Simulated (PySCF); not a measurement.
Cl$_{4}$V, charge +1, singlet, at a GFN2-xTB geometry of the parent state (such geometries of metal compounds can be far from the true shape) (a state made from the parent by changing its charge); DF-HF/pcseg-1 run with PySCF.

Input for PySCF:
```python
from pyscf import gto, scf

mol = gto.M(
    atom='''
V     0.000000    0.000000    0.000000
Cl    1.686409   -0.390500   -1.074302
Cl    0.631816    0.306880    1.912386
Cl   -0.909466    1.550367   -0.959074
Cl   -1.408760   -1.466747    0.120989
''',
    basis='pcseg-1',
    charge=1,
    spin=0,
    verbose=4,
)

mf = scf.RHF(mol)
mf = mf.density_fit(auxbasis='def2-universal-jkfit')
mf.kernel()
mf.analyze()
```

**Question.** Predict the main parts of the log of this PySCF run.

**Answer.** 
```
PySCF version 2.14.0

[INPUT] verbose = 4
[INPUT] num. atoms = 5
[INPUT] num. electrons = 90
[INPUT] charge = 1
[INPUT] spin (= nelec alpha-beta = 2S) = 0
[INPUT] symmetry False subgroup None
[INPUT] Mole.unit = angstrom
[INPUT] Symbol           X                Y                Z      unit          X                Y                Z       unit  Magmom
[...]
nuclear repulsion = 682.542134384298
number of shells = 16
number of NR pGTOs = 257
number of NR cGTOs = 103
basis = pcseg-1
ecp = {}

******** <class 'pyscf.df.df_jk.DFRHF'> ********
method = DFRHF
initial guess = minao
damping factor = 0
level_shift factor = 0
DIIS = <class 'pyscf.scf.diis.CDIIS'>
diis_start_cycle = 1
diis_space = 8
diis_damp = 0
SCF conv_tol = 1e-09
SCF conv_tol_grad = None
SCF max_cycles = 50
direct_scf = False
Set gradient conv threshold to 3.16228e-05
Initial guess from minao.
******** <class 'pyscf.df.df.DF'> ********
auxbasis = def2-universal-jkfit
init E= -2781.10472482718
[...]
cycle= 1 E= -2779.65750315758  delta_E= 1.45  |g|= 1.33  |ddm|= 3.15
[...]
cycle= 2 E= -2771.89482573328  delta_E= 7.76  |g|= 6.33  |ddm|= 5.62
[...]
cycle= 3 E= -2780.1362872103  delta_E= -8.24  |g|= 0.789  |ddm|= 3.76
[...]
cycle= 4 E= -2780.25515151604  delta_E= -0.119  |g|= 0.261  |ddm|= 0.489
[...]
cycle= 5 E= -2780.27178307421  delta_E= -0.0166  |g|= 0.0442  |ddm|= 0.23
[...]
cycle= 6 E= -2780.27297885454  delta_E= -0.0012  |g|= 0.021  |ddm|= 0.0863
[...]
cycle= 7 E= -2780.27353941899  delta_E= -0.000561  |g|= 0.00492  |ddm|= 0.0835
[...]
cycle= 8 E= -2780.27360144731  delta_E= -6.2e-05  |g|= 0.00272  |ddm|= 0.0348
[...]
cycle= 9 E= -2780.27360425483  delta_E= -2.81e-06  |g|= 0.00058  |ddm|= 0.00415
[...]
cycle= 10 E= -2780.27360455564  delta_E= -3.01e-07  |g|= 0.000196  |ddm|= 0.00206
[...]
cycle= 11 E= -2780.27360462631  delta_E= -7.07e-08  |g|= 6.68e-05  |ddm|= 0.000941
[...]
cycle= 12 E= -2780.27360463775  delta_E= -1.14e-08  |g|= 2.4e-05  |ddm|= 0.000407
[...]
cycle= 13 E= -2780.27360463909  delta_E= -1.33e-09  |g|= 7.65e-06  |ddm|= 0.000144
[...]
cycle= 14 E= -2780.27360463915  delta_E= -6.23e-11  |g|= 3.53e-06  |ddm|= 3.24e-05
[...]
Extra cycle  E= -2780.27360463915  delta_E= 1.82e-12  |g|= 2.97e-06  |ddm|= 8.82e-06
converged SCF energy = -2780.27360463915
**** SCF Summaries ****
Total Energy =                       -2780.273604639146015
Nuclear Repulsion Energy =             682.542134384298492
One-electron Energy =                -5172.672319871920990
Two-electron Energy =                 1709.856580848476597
Two-electron Coulomb Energy =         1863.534532076772166
DFT Exchange-Correlation Energy =     -153.677951228295569
HOMO-LUMO gap [eV] =                    11.202666535905418
**** MO energy ****
[...]
 ** Mulliken pop on meta-lowdin orthogonal AOs  **
 ** Mulliken pop  **
 ** Mulliken atomic charges  **
charge of    0V =      1.23699
charge of    1Cl =     -0.05925
charge of    2Cl =     -0.05925
charge of    3Cl =     -0.05925
charge of    4Cl =     -0.05925

WARN: System has nonzero charge 1; the dipole moment is origin-dependent.
Location of origin: [0. 0. 0.]

Dipole moment(X, Y, Z, Debye):  0.00000,  0.00000,  0.00002
```
